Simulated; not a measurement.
A set of 12 reactions (ligand exchange), with CCSD(T)/CBS values in kJ/mol:

| reaction | ΔE |
| --- | --- |
| `BCBN` + H–F → `BCBF` + NH₃ | -7.4 |
| `BOC#N` + `C#CS` → `BSC#C` + `N#CO` | 64.0 |
| `BB[SiH2]F` + `CC(C)N` → `BNC(C)C` + `B[SiH2]F` | -140.3 |
| `O[SiH2][SiH](F)S` + CH₃SH → `CS[SiH](F)S` + `O[SiH3]` | -78.8 |
| `[BH2][InH][CH2]F` + `CO[SiH2]N` → `BN[SiH2]OC` + `F[CH2][InH2]` | -138.6 |
| `C=CS[Si](O)(O)O` + `O[SiH2]S` → `O[SiH2]S[Si](O)(O)O` + `C=CS` | -13.6 |
| `C[NH][GeH]([OH])[Cl]` + CH₃OH → `C[O][GeH]([OH])[Cl]` + CH₃NH₂ | -21.9 |
| `CC[SiH2][SeH]` + `OCF` → `FCO[SiH2][SeH]` + `CC` | -96.4 |
| `[SiH3]S[SiH2]Cl` + `CO[Si](O)(O)O` → `CO[Si](O)(O)O[SiH3]` + `S[SiH2]Cl` | -47.8 |
| `C[O][Ga]([OH])[OH]` + HBr → `C[O][Ga]([OH])[Br]` + H₂O | -74.5 |
| `CCB(S)S` + `O[SiH3]` → `[SiH3]OB(S)S` + `CC` | -111.4 |
| `[SiH3]B(Cl)Cl` + HBr → `ClB(Cl)Br` + SiH₄ | -81.3 |

Isolated molecules relaxed with PBE0-D4/def2-TZVP; ΔE leaves out vibrations. CBS: MP2 limit from def2 TZ/QZ plus the TZ coupled-cluster correction, frozen cores. This one scheme is used for every species. DFT in def2-TZVPP. B3LYP here is the variant with VWN-RPA as its local correlation; programs differ in this. Elements past krypton have def2 core potentials. For Br, Ga, Ge, In, Se outer-core shells are correlated without core-valence functions, which leaves a few kJ/mol of doubt a bond. Scalar relativity is left out up to krypton. Each species was taken in one conformer, which may not be the lowest.

Give the mean, mean absolute and largest difference (level minus CCSD(T)/CBS, kJ/mol) for: PBE-D4, r2SCAN-D4, PBE0-D4, B3LYP-D4, ωB97X-V, r2SCAN, PBE0, B3LYP, MP2/def2-TZVPP, HF/def2-QZVPP, MP2/def2-QZVPP, HF/CBS(def2), MP2/CBS(def2), CCSD/CBS(def2). (An estimate is asked.)

The program gave:
| level | mean | mean absolute | largest |
| --- | --- | --- | --- |
| PBE-D4 | 2.3 | 8.1 | -31.6 |
| r2SCAN-D4 | -2.2 | 5.3 | -21.1 |
| PBE0-D4 | 0.8 | 6.2 | -22.8 |
| B3LYP-D4 | -0.9 | 4.8 | 12.8 |
| ωB97X-V | -0.5 | 3.2 | -6.9 |
| r2SCAN | -2.2 | 5.5 | -20.6 |
| PBE0 | 0.9 | 5.7 | -20.6 |
| B3LYP | -0.7 | 7.1 | 17.5 |
| MP2/def2-TZVPP | -4.1 | 5.0 | -18.4 |
| HF/def2-QZVPP | -3.3 | 16.6 | 75.7 |
| MP2/def2-QZVPP | -3.7 | 4.8 | -18.5 |
| HF/CBS(def2) | -3.3 | 16.7 | 75.8 |
| MP2/CBS(def2) | -3.3 | 5.3 | -18.9 |
| CCSD/CBS(def2) | 0.6 | 2.5 | 14.3 |

The largest T1 diagnostic in the set is 0.016, for `BOC#N` (customary mark 0.02).

CCSD(T)/CBS is a level of theory with its own doubt, and the functionals carry their triple-zeta basis error, so these figures describe this set and don't rank the functionals.

Wall-clock times of runs on species here (2 to 15 atoms): PBE-D4/def2-TZVPP single point (45 runs), 0.2 to 7 s each on 2 to 4 threads, plus one NVIDIA H100 GPU for 3 of the runs; r2SCAN-D4/def2-TZVPP single point (45 runs), 0.45 to 11 s each on 2 to 4 threads, plus one NVIDIA H100 GPU for 3 of the runs; MP2/def2-QZVPP single point (32 runs), 4 to 42 s each on 2 to 4 threads, plus one NVIDIA H100 GPU for 7 of the runs; PBE0-D4/def2-TZVP vibrational analysis (32 runs), 0.8 s to 9.2 min each on 2 to 4 threads, plus one NVIDIA H100 GPU for one of the runs. They ran on various AMD EPYC, Arm Neoverse and Intel Xeon processors (where recorded). Some hosts and some GPUs were shared with other jobs. The program was a development build.
